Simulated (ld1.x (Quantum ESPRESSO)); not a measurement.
What one change does to a pseudopotential (polonium, TM)

* Element: polonium (Po)
* Generator: ld1.x (Quantum ESPRESSO) 7.5
* Type: norm-conserving Troullier–Martins (Kleinman–Bylander form)
* Functional: PBE
* Relativity: non-relativistic
* Frozen core: [Xe] 4f14 5d10
* Valence charge: 6
* Reference configuration: 6s2 6p4
* Partial waves: 6p (bound): rc 2.00 bohr; 6s (bound): rc 1.90 bohr
* Local potential: the s channel
* Core correction: none

All-electron outer shells of the reference configuration (PBE, non-relativistic, ld1.x):

| shell | level (eV) | outermost node (bohr) | outermost maximum (bohr) |
| --- | --- | --- | --- |
| 5p | -99.47 | 0.49 | 0.88 |
| 5d | -37.65 | 0.50 | 0.99 |
| 6s | -13.19 | 1.07 | 2.03 |
| 6p | -5.77 | 1.15 | 2.38 |

Change: wave 6s (bound): rc 1.90 bohr becomes 6s (bound): rc 1.80 bohr.

Cutoffs: the cutoffs (Ry, on a coarse ladder) from which the occupation-weighted sum of valence levels, in a spherical-Bessel basis at the reference potential, stays within 10 and 1 mRy of its value at 400 Ry; they do not see the model core or the augmentation charge, which bear on the density cutoff. Errors are all-electron minus pseudo energies relative to the spin-unpolarised reference configuration.

Predict the effect on cutoff, ghosts and configuration errors.

The potential gets harder (25 Ry and 50 Ry → 30 Ry and 70 Ry); of the 7 tests that both files solve, the error grows in 0 and shrinks in 1 by more than 15 % and 0.3 meV (median size 16.1 → 14.7 meV); neither file shows a bound ghost. A smaller radius makes the pseudo-wave follow the all-electron one further in, where it bends more sharply, so more plane waves are needed.

| quantity | base | changed |
| --- | --- | --- |
| cutoff, loose | 25 Ry | 30 Ry |
| cutoff, tight | 50 Ry | 70 Ry |
| loose cutoff by channel (10 mRy a level) | p 10 Ry, s 18 Ry | p 10 Ry, s 21 Ry |
| bound ghosts | none | none |
| error for 6s2 6p3, meV [ΔE 9.30 eV] | -2.7 | -2.5 |
| error for 6s2 6p2, meV [ΔE 26.21 eV] | -16 | -15 |
| error for 6s2 6p1, meV [ΔE 51.41 eV] | -41 | -35 |
| error for 6s1 6p5, meV [ΔE 7.49 eV] | +5.1 | +5.2 |
| error for 6s2 6p0, meV [ΔE 85.41 eV] | -33 | -16 |
| error for 6s0 6p6, meV [ΔE 15.12 eV] | +23 | +21 |
| error for 6s2 6p4.3, meV [ΔE -1.43 eV] | -0.1 | -0.1 |
| s: phases at 2.20 bohr within 0.05 rad from the reference energy up to (Ry; the scan ends near 5) | 3.2 | 2.5 |
| p: phases at 2.20 bohr within 0.05 rad from the reference energy up to (Ry; the scan ends near 5) | to the end of the scan | to the end of the scan |

Of two timed runs behind this, the shorter took 0.95 s of wall time and the longer 0.97 s, on one thread (processor not recorded).
